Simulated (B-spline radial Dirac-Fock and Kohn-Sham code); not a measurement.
**Relativistic shifts of the levels of Pa⁵²⁺**

System: the Pa⁵²⁺ ion in the configuration [Kr] 4d3.

Both columns are ΔSCF binding energies of the configuration average from a radial atomic solver: non-relativistic Hartree-Fock with a point nucleus, and Dirac-Fock with a finite nucleus and the Coulomb interaction alone, averaged over the two j levels with weights 2j+1.

| shell | Hartree-Fock (eV) | Dirac-Fock (eV) | shift (eV) | shift (%) |
| --- | --- | --- | --- | --- |
| 1s | 101526.2 | 116082.7 | +14556.57 | +14.34 |
| 2s | 19949.8 | 23982.1 | +4032.26 | +20.21 |
| 2p | 19361.5 | 20765.9 | +1404.36 | +7.25 |
| 3s | 6975.8 | 8061.6 | +1085.73 | +15.56 |
| 3p | 6698.3 | 7131.3 | +433.00 | +6.46 |
| 3d | 6192.1 | 6189.0 | -3.12 | -0.05 |
| 4s | 3347.5 | 3724.5 | +376.97 | +11.26 |
| 4p | 3211.5 | 3370.7 | +159.22 | +4.96 |
| 4d | 2994.8 | 3010.3 | +15.49 | +0.52 |

Relativity binds 1s, 2s, 2p, 3s, 3p, 4s, 4p, 4d more strongly, among those listed most of all 2s in relative terms, and 3d more weakly, because the contracted s and p shells screen the nucleus better.

Values without a named source are computed, but for edge energies of neutral atoms, which are taken from tables.
